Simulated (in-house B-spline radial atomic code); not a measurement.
Radial electron density of the rutherfordium ion Rf⁴⁺, [Rn] 5f14. Computed with an all-electron radial atomic-structure program (B-spline basis): Dirac-Hartree-Fock, average of configuration, Fermi nucleus of rms radius 5.95324 fm.

Columns: r (bohr), 4πr²n(r) (electrons per bohr), bar.

```
0.000192    5.404 #
0.000239    7.437 ##
0.000297    10.08 ##
0.000369    13.52 ###
0.000458    17.93 ####
 0.00057    23.65 #####
0.000708    30.83 #######
0.000879    39.78 ########
 0.00109    50.73 ###########
 0.00136    64.31 ##############
 0.00169    79.99 #################
  0.0021    97.74 #####################
  0.0026    116.6 #########################
 0.00324    136.2 #############################
 0.00402    153.8 #################################
   0.005    167.6 ####################################
 0.00621    174.8 #####################################
 0.00771    174.2 #####################################
 0.00959    166.6 ###################################
  0.0119    156.1 #################################
  0.0148    150.1 ################################
  0.0184    155.8 #################################
  0.0229    174.9 #####################################
  0.0284    197.5 ##########################################
  0.0353    207.4 ############################################
  0.0438    195.1 #########################################
  0.0545      174 #####################################
  0.0677    172.8 #####################################
  0.0841    196.1 ##########################################
   0.104    206.5 ############################################
    0.13    174.8 #####################################
   0.161    140.3 ##############################
     0.2    146.3 ###############################
   0.249    157.2 #################################
    0.31      121 ##########################
   0.385    72.97 ###############
   0.478    58.39 ############
   0.594    58.36 ############
   0.738    47.63 ##########
   0.917    32.51 #######
    1.14    20.84 ####
    1.42    11.85 ###
    1.76    5.346 #
    2.19    1.667 
    2.72    0.335 
    3.37  0.03944 
    4.19 0.002207 
    5.21 5.041e-05
```

On this grid the curve has 4 maxima, near 0.00621, 0.0353, 0.104, 0.249 bohr.

The 6p1/2 radial function P(r) = rR(r), positive near the nucleus, with its small component Q(r) (sign convention: Q ≈ (P' + κP/r)/2c):

| r (bohr) | P | Q |
| --- | --- | --- |
| 0.000192 | 0.005771 | 0.01488 |
| 0.000297 | 0.00885 | 0.02006 |
| 0.000458 | 0.01283 | 0.02659 |
| 0.000708 | 0.01828 | 0.03484 |
| 0.00109 | 0.02593 | 0.04486 |
| 0.00169 | 0.0373 | 0.05683 |
| 0.0026 | 0.05401 | 0.06958 |
| 0.00402 | 0.07929 | 0.08141 |
| 0.00621 | 0.1157 | 0.08802 |
| 0.00959 | 0.1625 | 0.08277 |
| 0.0148 | 0.2058 | 0.05835 |
| 0.0229 | 0.2033 | 0.01321 |
| 0.0353 | 0.08604 | -0.03471 |
| 0.0545 | -0.1563 | -0.04784 |
| 0.0841 | -0.2895 | -0.005982 |
| 0.13 | 0.03851 | 0.0347 |
| 0.2 | 0.4076 | 0.007188 |
| 0.31 | -0.1323 | -0.02498 |
| 0.478 | -0.5638 | 0.001399 |
| 0.738 | 0.4081 | 0.01575 |
| 1.14 | 1.069 | 0.003214 |
| 1.76 | 0.6016 | -0.001889 |
| 2.72 | 0.1144 | -0.0006531 |
| 4.19 | 0.005307 | -3.805e-05 |

Run time: a run of the calculation behind this needed 1.9 s of wall time on one thread (processor not recorded).
